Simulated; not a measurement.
Values are calculated unless marked as measured or tabulated.
Ionisation of Lr2+, [Rn] 5f14 7s1, to Lr3+, [Rn] 5f14, under several functionals. Scalar-relativistic Kohn-Sham, spin-polarised, spherical densities, finite nucleus; open shells are filled with parallel spins first (spin-orbit coupling, left out, can overturn this in heavy ions); a radial shooting solver on a logarithmic mesh with Libxc functionals.

[
 {"functional": "Wu-Cohen GGA", "E(Lr2+) (hartree)": "-37489.1345", "Exc (hartree)": "-579.4156", "IE (eV)": "21.998", "-e(HOMO) (eV)": "18.713", "<r> HOMO (bohr)": "2.967", "IE error (eV)": "+0.198"},
 {"functional": "exchange-only PBE", "E(Lr2+) (hartree)": "-37484.7183", "Exc (hartree)": "-574.9248", "IE (eV)": "21.631", "-e(HOMO) (eV)": "18.143", "<r> HOMO (bohr)": "3.028", "IE error (eV)": "-0.169"},
 {"functional": "LDA (Slater exchange, Perdew-Zunger correlation)", "E(Lr2+) (hartree)": "-37473.4963", "Exc (hartree)": "-563.9902", "IE (eV)": "22.338", "-e(HOMO) (eV)": "18.951", "<r> HOMO (bohr)": "2.959", "IE error (eV)": "+0.538"},
 {"functional": "LDA (Slater exchange, VWN5 correlation)", "E(Lr2+) (hartree)": "-37473.5241", "Exc (hartree)": "-564.0181", "IE (eV)": "22.350", "-e(HOMO) (eV)": "18.969", "<r> HOMO (bohr)": "2.958", "IE error (eV)": "+0.550"},
 {"functional": "XLYP", "E(Lr2+) (hartree)": "-37494.3882", "Exc (hartree)": "-584.5918", "IE (eV)": "22.253", "-e(HOMO) (eV)": "18.668", "<r> HOMO (bohr)": "2.981", "IE error (eV)": "+0.453"},
 {"functional": "exchange-only B88", "E(Lr2+) (hartree)": "-37487.0713", "Exc (hartree)": "-577.2580", "IE (eV)": "21.506", "-e(HOMO) (eV)": "18.165", "<r> HOMO (bohr)": "3.016", "IE error (eV)": "-0.294"},
 {"functional": "HCTH/407", "E(Lr2+) (hartree)": "-37509.2137", "Exc (hartree)": "-600.1830", "IE (eV)": "21.717", "-e(HOMO) (eV)": "18.445", "<r> HOMO (bohr)": "2.960", "IE error (eV)": "-0.083"},
 {"functional": "revPBE", "E(Lr2+) (hartree)": "-37492.0114", "Exc (hartree)": "-582.3171", "IE (eV)": "21.893", "-e(HOMO) (eV)": "18.503", "<r> HOMO (bohr)": "2.988", "IE error (eV)": "+0.093"}
]

NIST Atomic Spectra Database: 21.80 eV (theoretical). Closest: HCTH/407. The Delta-SCF values span 0.84 eV, the total energies 35.72 hartree. The highest occupied level is 7s.

Time and hardware: 16 timed runs behind this needed 0.56 to 0.67 s of wall time each (median 0.6 s), on one thread (processor not recorded).
